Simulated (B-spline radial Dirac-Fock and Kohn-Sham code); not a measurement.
# Ra⁺: L2-M45M45 lines in intermediate coupling

System: Ra⁺ in the configuration [Rn] 7s1.

The run's input, task.json:

```json
{"items": [{
  "Z": 88,
  "q": 1,
  "cfg": [[1, 0, 2], [2, 0, 2], [2, 1, 6], [3, 0, 2], [3, 1, 6], [3, 2, 10], [4, 0, 2], [4, 1, 6], [4, 2, 10], [4, 3, 14], [5, 0, 2], [5, 1, 6], [5, 2, 10], [6, 0, 2], [6, 1, 6], [7, 0, 1]],
  "A": 226,
  "rrms": 5.7211,
  "do": ["binding", "quiet", "double"]
}]}
```

Launch: `python xray_run.py task.json out`

Calculated with a radial finite-basis atomic code, using multi-electron Dirac-Fock with separately optimised hole states, Breit and Lamb-shift corrections added in first order. The two-hole levels come from diagonalising the Coulomb interaction among the jj configurations; intensities are independent-particle Coulomb rates. Kinetic energies are from the vacuum level. Correlation and solid-state effects are left out. Open outer shells are spectators and are not coupled to the holes.

| kinetic energy (eV) | J | leading jj holes (weight) | leading LS term (weight) | intensity (%) |
| --- | --- | --- | --- | --- |
| 11848.2 | 0 | M4M4 (1.00) | ³P0 (0.54) | 2.0 |
| 11877.1 | 2 | M4M4 (1.00) | ³F2 (0.63) | 17.3 |
| 12008.9 | 4 | M4M5 (1.00) | ¹G4 (0.84) | 67.7 |
| 12010.1 | 1 | M4M5 (1.00) | ³P1 (1.00) | 1.0 |
| 12015.5 | 2 | M4M5 (1.00) | ³P2 (0.51) | 1.3 |
| 12027.3 | 3 | M4M5 (1.00) | ³F3 (1.00) | 8.4 |
| 12132.9 | 0 | M5M5 (1.00) | ¹S0 (0.54) | 0.2 |
| 12157.2 | 2 | M5M5 (1.00) | ¹D2 (0.49) | 1.6 |
| 12167.6 | 4 | M5M5 (1.00) | ³F4 (0.84) | 0.5 |

The strongest line, by its leading LS label ¹G4, lies at 12008.9 eV. The mean weight of the leading component is 1.00 in jj and 0.71 in LS coupling, so jj labels describe these levels better.
